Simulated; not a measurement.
Reactions of CH6GeS2, SMILES `CS[S][GeH3]`.

Program: an electronic-structure code. Geometries: PBE0-D4/def2-TZVP. ΔE: electronic, gas phase. CCSD(T)/CBS adds triple-zeta CCSD(T) − MP2 to the extrapolated MP2 energy (def2 sets, frozen cores). This one scheme is used for every species. Double bonds are as drawn, so ΔE can hold a change between cis and trans. DFT in def2-TZVPP. B3LYP here is the variant with VWN-RPA as its local correlation; programs differ in this. For Ge outer-core shells are correlated without core-valence functions, which leaves a few kJ/mol of doubt a bond. Scalar relativity is left out up to krypton. One conformer a species, not always the lowest.

```csv
reaction,B3LYP-D4 (kJ/mol)
`CS[S][GeH3]` + `[OH][GeH]([OH])[SiH3]` → `[OH][Ge]([OH])([SiH3])[GeH3]` + `CSS`,12
`CS[S][GeH3]` + `CN[SiH2]F` → `C[N]([GeH3])[SiH2]F` + `CSS`,44
`CS[S][GeH3]` + `CC/C=C(/O)F` → `O/C(F)=[CH]\[GeH3]` + `CCSSC`,48
`CS[S][GeH3]` + `OC(O)O` → `OC(O)[O][GeH3]` + `CSS`,21
`CS[S][GeH3]` + `CN[SiH](N)F` → `CN(C)[SiH](N)F` + `S[S][GeH3]`,31
`CS[S][GeH3]` + `[NH2][GeH2][F]` → `[F][GeH2][NH][GeH3]` + `CSS`,44
`CS[S][GeH3]` + `OCBF` → `COCBF` + `S[S][GeH3]`,48
`CS[S][GeH3]` + `CBS` → `CB[S][GeH3]` + `CSS`,8
```

(1) Give the CCSD(T)/CBS values in the same order. (Estimate.)

Largest T1 diagnostic: 0.013, for `CBS`.

## Answers

(1) The calculation gave: 15, 39, 45, 22, 33, 39, 54, 7 kJ/mol.

Wall times of runs on species here: PBE0-D4/def2-TZVP vibrational analysis (13 runs), 46 s to 4.5 min each. They ran on 2 to 4 threads of various AMD EPYC, Arm Neoverse and Intel Xeon processors (where recorded), plus one NVIDIA H100 GPU for 2 of the runs. Some shared hosts and GPUs; development build.
